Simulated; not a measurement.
Values are calculated unless marked as measured or tabulated.
Species: Cf3+. Configuration: [Rn] 5f7.5 7s1 7p0.5 (fractional occupations, a model configuration). Level of theory: Dirac Kohn-Sham, BLYP, spin-unpolarised, spherical densities, point nucleus; open shells are shared between the two j in proportion to 2j + 1 (a radial shooting solver on a logarithmic mesh with Libxc functionals).

Spin-orbit splittings of the eigenvalues, e(l+1/2) - e(l-1/2), with zeta = 2 splitting/(2l+1) and mean radii in bohr:

shell,occ.,splitting (eV),zeta (eV),<r> j=l-1/2,<r> j=l+1/2
2p,6,5274,3516,0.04098,0.05209
3p,6,1236,823.7,0.1249,0.1448
3d,10,240.6,96.24,0.1244,0.1301
4p,6,332.4,221.6,0.2858,0.3240
4d,10,59.54,23.82,0.3183,0.3293
4f,14,16.32,4.663,0.3131,0.3184
5p,6,84.89,56.60,0.6079,0.6878
5d,10,12.71,5.083,0.7535,0.7804
5f,7.5,1.892,0.5406,1.059,1.085
6p,6,15.14,10.09,1.390,1.609
7p,0.5,2.695,1.797,3.270,3.669

The calculation behind this took 0.25 s (wall time) on one thread (processor not recorded).
